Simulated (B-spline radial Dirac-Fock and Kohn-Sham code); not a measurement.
Elastic scattering of 37.7 keV positrons by the Fr atom

Level of theory: relativistic (Dirac) partial waves in the static field of the Dirac-Fock atom, without polarisation or absorption potentials; a B-spline atomic structure program.

| θ (°) | dσ/dΩ (a₀²/sr) | Sherman function |
| --- | --- | --- |
| 0 | 1110 | 0.000 |
| 0.5 | 661 | 0.000 |
| 1 | 307 | 0.000 |
| 2 | 89.8 | 0.000 |
| 4 | 15.0 | 0.000 |
| 8 | 1.87 | 0.000 |
| 12 | 0.516 | 0.001 |
| 16 | 0.206 | 0.001 |
| 24 | 0.0546 | 0.002 |
| 32 | 0.0201 | 0.003 |
| 45 | 0.00618 | 0.004 |
| 60 | 0.00232 | 0.005 |
| 75 | 0.00111 | 0.006 |
| 90 | 0.000626 | 0.006 |
| 105 | 0.000401 | 0.006 |
| 120 | 0.000285 | 0.005 |
| 135 | 0.000222 | 0.004 |
| 150 | 0.000186 | 0.003 |
| 165 | 0.000168 | 0.002 |
| 180 | 0.000162 | 0.000 |

The total elastic cross section is 1.79 a₀², the first transport cross section 0.0166 a₀² and the second, weighted with (3/2) sin²θ, 0.0386 a₀². The mean deflection is ⟨1 − cos θ⟩ = 0.00926, and 0.11 % of the collisions scatter beyond 90°.

Phase shifts modulo π (rad) for κ = −1 to −5: -1.107, -0.164, 0.428, 0.838, 1.144.

Values without a named source are computed, but for edge energies of neutral atoms, which are taken from tables.
